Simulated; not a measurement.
A set of 12 reactions (ligand exchange), with CCSD(T)/CBS values in kJ/mol:

| reaction | ΔE |
| --- | --- |
| `O[Si](O)(O)[O][AlH][F]` + `FCS` → `FC[S][AlH][F]` + `O[Si](O)(O)O` | 31.4 |
| `[F][SnH]([Cl])[O][SiH3]` + CH₃OH → `C[O][SnH]([F])[O][SiH3]` + HCl | 58.6 |
| `C=CC[NH][GeH3]` + `F[SiH]1CN1` → `F[SiH]1C[N]1[GeH3]` + `C=CCN` | -18.1 |
| `C=CC[NH][GeH3]` + `O[SiH3]` → `[SiH3][O][GeH3]` + `C=CCN` | -27.9 |
| `[NH2][Ta]([OH])([F])=[S]` + NH₃ → `[NH2][Ta]([NH2])([OH])=[S]` + H–F | 81.3 |
| `[NH2][Ta]([OH])([F])=[S]` + NH₃ → `[NH2][Ta]([NH2])([F])=[S]` + H₂O | 47.3 |
| `[CH3][Hf]12345678([Cl])([C@H]9[C@@H]1[C@@H]2[C@@H]3[C@H]94)[C@H]1[C@@H]5[C@@H]6[C@@H]7[C@H]18` + HCl → `[Cl][Hf]12345678([Cl])([C@H]9[C@@H]1[C@@H]2[C@@H]3[C@H]94)[C@H]1[C@@H]5[C@@H]6[C@@H]7[C@H]18` + CH₄ | -201.6 |
| `C=CC[NH][GeH3]` + `OC[TeH]` → `[GeH3][O]C[TeH]` + `C=CCN` | -10.7 |
| `O[Si](O)(O)[O][AlH][F]` + H₂S → `[F][AlH][SH]` + `O[Si](O)(O)O` | 44.8 |
| `C[Si](C)(C)O[Si](C)(C)C` + `[Li][OH]` → `[Li][O][Si](C)(C)C` + `C[Si](C)(C)O` | -10.5 |
| `CC[N](C)[Hf]([OH])([OH])[OH]` + `CCNC` → `CC[N](C)[Hf]([OH])([OH])[N](C)CC` + H₂O | 62.0 |
| `C[Si](C)(C)O[Si](C)(C)C` + HCl → `C[Si](C)(C)Cl` + `C[Si](C)(C)O` | 11.5 |

Isolated molecules relaxed with PBE0-D4/def2-TZVP; ΔE leaves out vibrations. CCSD(T)/CBS is the MP2 limit (def2-TZVPP, def2-QZVPP) plus CCSD(T) − MP2 in def2-TZVPP, frozen cores. This one scheme is used for every species. Functionals use def2-TZVPP. B3LYP here is the variant with VWN-RPA as its local correlation; programs differ in this. def2 core potentials past Kr. For Ge, Hf, Li, Sn, Ta, Te outer-core shells are correlated without core-valence functions, which leaves a few kJ/mol of doubt a bond. Scalar relativity is left out up to krypton. Each species was taken in one conformer, which may not be the lowest. Close contacts that the SMILES don't draw, and that count in the energies: Al···F 1.96 Å in `FC[S][AlH][F]`.

Task: Give the mean, mean absolute and largest difference (level minus CCSD(T)/CBS, kJ/mol) for: PBE-D4, ωB97X-V, B2PLYP, PBE0, B3LYP, MP2/def2-TZVPP, SCS-MP2/def2-TZVPP, CCSD/def2-TZVPP, CCSD(T)/def2-TZVPP, HF/def2-QZVPP, MP2/def2-QZVPP, HF/CBS(def2), MP2/CBS(def2), CCSD/CBS(def2). (Estimate.)

Result: the program gave:
| level | mean | mean absolute | largest |
| --- | --- | --- | --- |
| PBE-D4 | 0.9 | 4.8 | -11.8 |
| ωB97X-V | 2.3 | 4.7 | 15.2 |
| B2PLYP | 1.8 | 6.0 | 14.1 |
| PBE0 | 0.6 | 7.3 | -15.8 |
| B3LYP | 3.6 | 8.6 | 24.6 |
| MP2/def2-TZVPP | -1.4 | 2.1 | -6.2 |
| SCS-MP2/def2-TZVPP | 0.1 | 3.4 | 7.0 |
| CCSD/def2-TZVPP | 1.2 | 3.4 | 6.8 |
| CCSD(T)/def2-TZVPP | 0.0 | 2.5 | -4.3 |
| HF/def2-QZVPP | 4.4 | 15.1 | 37.4 |
| MP2/def2-QZVPP | -1.3 | 1.9 | -4.9 |
| HF/CBS(def2) | 4.5 | 15.2 | 37.4 |
| MP2/CBS(def2) | -1.4 | 2.6 | -6.2 |
| CCSD/CBS(def2) | 1.2 | 1.9 | 6.7 |

The largest T1 diagnostic in the set is 0.020, for `[NH2][Ta]([OH])([F])=[S]` (customary mark 0.02).

CCSD(T)/CBS is a level of theory with its own doubt, and the functionals carry their triple-zeta basis error, so these figures describe this set and don't rank the functionals.

Wall-clock times of runs on species here (2 to 29 atoms): PBE-D4/def2-TZVPP single point (35 runs), 0.2 to 8 s each on 2 to 11 threads, plus one NVIDIA H100 GPU for 8 of the runs; PBE0-D4/def2-TZVPP single point (35 runs), 0.15 to 9 s each on 2 to 11 threads, plus one NVIDIA H100 GPU for 8 of the runs; CCSD(T)/def2-QZVPP single point (10 runs), 0.75 s to 4.3 min each on 2 threads, plus one NVIDIA H100 GPU for one of the runs; MP2/def2-QZVPP single point (25 runs), 4.3 to 45 s each on 2 to 11 threads, plus one NVIDIA H100 GPU for 10 of the runs; CCSD(T)/def2-TZVPP single point (35 runs), 0.25 s to 16 min each on 2 to 11 threads, plus one NVIDIA H100 GPU for 11 of the runs; PBE0-D4/def2-TZVP vibrational analysis (27 runs), 0.8 s to 4.9 min each on 2 to 4 threads, plus one NVIDIA H100 GPU for 4 of the runs. They ran on various AMD EPYC, Arm Neoverse and Intel Xeon processors (where recorded). Some hosts and some GPUs were shared with other jobs. The program was a development build.
